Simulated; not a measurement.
C₃H₇Cl₂InO⁻, that is InCl2(OiPr) with one electron more. Total charge -1; doublet. Geometry PBE0-D4/def2-SVP, that of the neutral singlet.

```xyz
14

In    2.482    0.147   -0.568
Cl    3.073    1.950    0.793
Cl    4.014   -0.630   -2.130
O     0.735   -0.770   -0.395
C    -0.322   -0.247    0.390
C    -1.445   -1.267    0.338
C    -0.757    1.120   -0.112
H     0.003   -0.141    1.445
H    -1.799   -1.388   -0.698
H    -2.293   -0.954    0.966
H    -1.087   -2.244    0.692
H     0.065    1.851   -0.026
H    -1.065    1.057   -1.168
H    -1.603    1.515    0.472
```

In the def2 sets In takes a core potential; there is no spin–orbit coupling. B3LYP takes the VWN-RPA correlation. At PBE-D4/def2-TZVPD, B3LYP-D4/def2-TZVPD, PBE0-D4/def2-TZVPD the highest occupied level of the charge -1 doublet lies above zero (up to 1.01 eV). By energy differences its removal costs 1.21 eV (vertical, to the charge 0 singlet, at PBE-D4/def2-TZVPD); a positive level beside a positive removal energy at the same level points to self-interaction error.

Problem. Estimate the α-spin orbital energies around the gap (eV) with PBE-D4/def2-TZVPD, B3LYP-D4/def2-TZVPD, PBE0-D4/def2-TZVPD.

Solution. 
```json
{"orbital": "HOMO−5", "PBE-D4/def2-TZVPD": "-3.36", "B3LYP-D4/def2-TZVPD": "-4.45", "PBE0-D4/def2-TZVPD": "-4.73"}
{"orbital": "HOMO−4", "PBE-D4/def2-TZVPD": "-3.19", "B3LYP-D4/def2-TZVPD": "-4.22", "PBE0-D4/def2-TZVPD": "-4.49"}
{"orbital": "HOMO−3", "PBE-D4/def2-TZVPD": "-3.08", "B3LYP-D4/def2-TZVPD": "-4.13", "PBE0-D4/def2-TZVPD": "-4.41"}
{"orbital": "HOMO−2", "PBE-D4/def2-TZVPD": "-2.69", "B3LYP-D4/def2-TZVPD": "-3.84", "PBE0-D4/def2-TZVPD": "-4.09"}
{"orbital": "HOMO−1", "PBE-D4/def2-TZVPD": "-2.25", "B3LYP-D4/def2-TZVPD": "-3.45", "PBE0-D4/def2-TZVPD": "-3.67"}
{"orbital": "HOMO", "PBE-D4/def2-TZVPD": "1.01", "B3LYP-D4/def2-TZVPD": "0.51", "PBE0-D4/def2-TZVPD": "0.45"}
{"orbital": "LUMO", "PBE-D4/def2-TZVPD": "2.14", "B3LYP-D4/def2-TZVPD": "2.61", "PBE0-D4/def2-TZVPD": "2.72"}
{"orbital": "LUMO+1", "PBE-D4/def2-TZVPD": "2.44", "B3LYP-D4/def2-TZVPD": "2.80", "PBE0-D4/def2-TZVPD": "2.98"}
{"orbital": "LUMO+2", "PBE-D4/def2-TZVPD": "2.89", "B3LYP-D4/def2-TZVPD": "3.25", "PBE0-D4/def2-TZVPD": "3.34"}
{"orbital": "LUMO+3", "PBE-D4/def2-TZVPD": "2.91", "B3LYP-D4/def2-TZVPD": "3.26", "PBE0-D4/def2-TZVPD": "3.36"}
{"orbital": "LUMO+4", "PBE-D4/def2-TZVPD": "3.22", "B3LYP-D4/def2-TZVPD": "3.59", "PBE0-D4/def2-TZVPD": "3.76"}
{"orbital": "LUMO+5", "PBE-D4/def2-TZVPD": "3.40", "B3LYP-D4/def2-TZVPD": "3.76", "PBE0-D4/def2-TZVPD": "3.88"}
{"orbital": "β HOMO", "PBE-D4/def2-TZVPD": "-2.18", "B3LYP-D4/def2-TZVPD": "-3.37", "PBE0-D4/def2-TZVPD": "-3.61"}
{"orbital": "β LUMO", "PBE-D4/def2-TZVPD": "1.41", "B3LYP-D4/def2-TZVPD": "1.91", "PBE0-D4/def2-TZVPD": "2.25"}
```

Wall time of the runs with 14 atoms in the input: PBE0-D4/def2-TZVPD single point, 8 s; B3LYP-D4/def2-TZVPD single point, 9 s; PBE-D4/def2-TZVPD single point, 12 s. They ran on one NVIDIA H100 GPU, with 2 threads of AMD EPYC 7R13. Launch command: `dft run in.yaml --threads 2 --pin off --events-out ev --progress --plain --max-ram 32768MiB --backend cuda --devices 0, --max-vram 18GiB`. This isn't a like-for-like benchmark. The hosts and some GPUs were shared with other jobs. The program was a development build.
